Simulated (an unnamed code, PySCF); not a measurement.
Reaction (SMILES): [CH2][SiH](C)[SiH3] -> [CH2-][SiH](C)[SiH3] (an electron is taken up)
Geometries: B3LYP-D3(BJ)/def2-TZVP minima from the unnamed code, one conformer each, not searched for the lowest. Frequencies are from the unnamed code or PySCF.
Geometry of the first species:
```xyz
13

C     -0.4647     1.9820     0.1759
Si    -0.2465     0.3108    -0.5561
C     -1.8534    -0.6670    -0.5442
Si     1.3865    -0.8416     0.6950
H      0.1755     2.8205    -0.0740
H     -1.1824     2.1828     0.9642
H      0.2691     0.4416    -1.9454
H     -2.6160    -0.1684    -1.1453
H     -1.7028    -1.6698    -0.9477
H     -2.2353    -0.7679     0.4737
H      0.9306    -1.0059     2.0993
H      1.6387    -2.1947     0.1328
H      2.6701    -0.0966     0.7078
```
Charge 0, spin multiplicity 2.

Quantity: adiabatic electron affinity (0 K, with B3LYP-D3(BJ) harmonic zero-point energies), positive where the reaction releases energy, in eV. Correlated levels leave the core frozen unless marked. Open shells are spin-unrestricted. Spin-orbit coupling is left out. Non-relativistic. Anions need diffuse functions: aug- sets have them; def2-D sets add few; the other sets have none. CBS marks a two-point X^-3 extrapolation of the correlation energy; Hartree-Fock from the larger set. The bracket is a focal-point correction in the basis named.

```json
[
 {"level": "HF/aug-cc-pV(D+d)Z", "program": "unnamed code", "adiabatic electron affinity (eV)": "-0.29"},
 {"level": "HF/cc-pV(T+d)Z", "program": "unnamed code", "adiabatic electron affinity (eV)": "-0.43"},
 {"level": "BLYP-D4/def2-TZVPD", "program": "unnamed code + dftd4", "adiabatic electron affinity (eV)": "1.33"},
 {"level": "B2GP-PLYP/def2-TZVPD", "program": "unnamed code", "adiabatic electron affinity (eV)": "1.16"}
]
```

**Question.** Predict the RI-MP2/CBS(aug-cc-pV(T+d)Z,aug-cc-pV(Q+d)Z)+[CCSD(T)-MP2]/aug-cc-pV(T+d)Z result (unnamed code).

**Answer.** 1.34 eV
